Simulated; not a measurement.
Ga(F)2(Cl)(NH3) (ClF₂GaH₃N), SMILES N.[F][Ga]([F])[Cl] (of its parts, which are bonded in the computed structure), neutral, multiplicity 1.

Coordinates come from a PBE0-D3(BJ)/def2-SVP optimisation. The structure was generated by enumeration; whether it is a known compound was not checked.

Two levels are set side by side: PBE/def2-SVPD and CAM-B3LYP/def2-SVPD. Energy differences of separate SCF runs at the same geometry; the states with an electron removed or added have multiplicity 2 and 2. Differences are taken from unrounded values.

```json
[
 {"quantity": "vertical ionisation energy (eV)", "CAM-B3LYP": "11.80", "PBE": "11.11", "PBE minus CAM-B3LYP": "-0.69"},
 {"quantity": "vertical singlet–triplet gap (eV)", "CAM-B3LYP": "7.15", "PBE": "6.34", "PBE minus CAM-B3LYP": "-0.81"}
]
```
